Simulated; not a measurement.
Values are calculated unless marked as measured or tabulated.
The polonium ion Po8+, 76 electrons, occupied as [Xe] 4f14 5d8.

Code: a radial shooting solver on a logarithmic mesh with Libxc functionals. Model: Dirac Kohn-Sham, LDA (Slater exchange, Perdew-Wang correlation), spin-unpolarised, spherical densities, point nucleus; open shells fill j = l - 1/2 first.

Energy parts (hartree):
part                       energy
total                 -22219.1362
kinetic                26111.5611
electron-nucleus      -56136.4262
Hartree                 8196.9816
exchange-correlation    -391.2526

Orbitals (lengths in bohr, moments of r in powers of bohr; <r^-3> diverges for s and p1/2; r(90%) holds 90 % of the orbital's charge):
orbital  occ.  eigenvalue (hartree)  <r^-3>  r(90%)      <r^2>  <1/r>  small-component weight
1s1/2       2             -3423.507       -  0.0285  0.0003356  105.3                1.03e-01
2s1/2       2             -620.8255       -   0.102   0.005020  26.14                2.39e-02
2p1/2       2             -597.0090       -  0.0887   0.003519  26.08                2.40e-02
2p3/2       4             -506.8063   25460   0.101   0.004697  20.52                2.10e-02
3s1/2       2             -153.8182       -   0.248    0.03251  9.572                8.08e-03
3p1/2       2             -143.0378       -   0.240    0.02946  9.481                8.04e-03
3p3/2       4             -122.7725    6070   0.263    0.03576  8.022                7.14e-03
3d3/2       4             -105.1390    1070   0.237    0.02716  7.926                7.04e-03
3d5/2       6             -100.8571   863.5   0.243    0.02886  7.607                6.80e-03
4s1/2       2             -38.94371       -   0.531     0.1547  4.078                2.82e-03
4p1/2       2             -34.23794       -   0.538     0.1563  3.969                2.73e-03
4p3/2       4             -29.19656    1517   0.587     0.1868  3.462                2.38e-03
4d3/2       4             -21.54892   244.6   0.607     0.1920  3.271                2.18e-03
4d5/2       6             -20.60761   192.7   0.623     0.2023  3.159                2.09e-03
4f5/2       6             -10.64630   43.73   0.670     0.2146  2.842                1.74e-03
4f7/2       8             -10.42542   41.35   0.679     0.2206  2.800                1.70e-03
5s1/2       2             -10.38091       -    1.14     0.7190  1.741                8.12e-04
5p1/2       2              -8.69768       -    1.21     0.8041  1.628                7.29e-04
5p3/2       4              -7.65021   314.2    1.32     0.9620  1.449                6.24e-04
5d3/2       4              -5.20470   39.34    1.56      1.303  1.224                4.63e-04
5d5/2       4              -5.05549   30.79    1.60      1.370  1.187                4.43e-04

The highest occupied level is 5d5/2 at -137.57 eV. For comparison, the ionisation energy in NIST's Atomic Spectra Database is 146 eV (theoretical). In exact Kohn-Sham theory the highest level is minus the ionisation energy; the functional's error, spin-orbit coupling or QED terms that a run lacks, the filling of open shells and the uncertainty of a tabulated value can all part the two. Summed over all electrons, <r^2> = 24.57 bohr^2, which gives a Langevin (diamagnetic) susceptibility term of -19.5 x 10^-6 cm^3/mol. The density falls to 0.001 e/bohr^3 at r = 2.51 bohr.

Beside tabulated values, note that spin-unpolarised runs miss the spin-polarisation part of the exchange energy of open shells.

Run time: the run behind this took 0.18 s on one thread (processor not recorded).
